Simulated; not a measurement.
`BC[SiH](O)F` → `BC` + `O[Si]F`  (silylene formation by 1,1-elimination)

Calculated with an electronic-structure code (gas phase, PBE0-D4/def2-TZVP geometries, no zero-point term in ΔE). CCSD(T)/CBS is the MP2 limit (def2-TZVPP, def2-QZVPP) plus CCSD(T) − MP2 in def2-TZVPP, frozen cores. This one scheme is used for every species. Functionals use def2-TZVPP. B3LYP here is the variant with VWN-RPA as its local correlation; programs differ in this. Each species was taken in one conformer, which may not be the lowest.

```csv
level,ΔE (kcal/mol),difference from CCSD(T)/CBS
LDA (SPW92),41.6,3.2
revPBE-D4,35.4,-3.0
BLYP-D4,31.3,-7.1
B97M-V,37.3,-1.1
B3LYP-D4,35.2,-3.2
CAM-B3LYP-D4,36.9,-1.5
PBE-QIDH,41.9,3.5
BLYP,26.6,-11.8
r2SCAN,40.9,2.5
r2SCANh,41.5,3.1
BHLYP,36.5,-1.9
CAM-B3LYP,34.9,-3.5
RPA@PBE/def2-TZVPP,34.0,-4.4
HF/def2-TZVPP,36.2,-2.2
SCS-MP2/def2-QZVPP,39.0,0.6
MP2/CBS(def2),41.6,3.2
CCSD(T)/CBS,38.4,0
```

Largest T1 diagnostic among the species: 0.015.

The D4 term adds +3.6 kcal/mol with B3LYP and +2.0 kcal/mol with PBE0; it sums over pairs of atoms, weighted by their polarisabilities, and B3LYP, whose exchange is more repulsive, gets the larger term. From BLYP to BHLYP (50 % exact exchange), in def2-TZVPP and without D4, ΔE moves by +9.9 kcal/mol. In def2-TZVPP, CCSD(T) changes the Hartree–Fock value by +1.3 kcal/mol (the triples alone add +0.3 kcal/mol) and MP2 changes it by +4.5 kcal/mol.

CCSD(T)/CBS has its own doubt, a few kJ/mol and more with outer-core shells, so smaller differences from it don't rank the levels.

Wall times of runs on species here (4 to 11 atoms): revPBE-D4/def2-TZVPP single point (3 runs), 0.76 to 2 s each; PBE0-D4/def2-TZVP vibrational analysis (3 runs), 25 s to 2.2 min each. They ran on 2 to 4 threads of Arm Neoverse V1 (where recorded). Some hosts were shared, and the program was a development build.
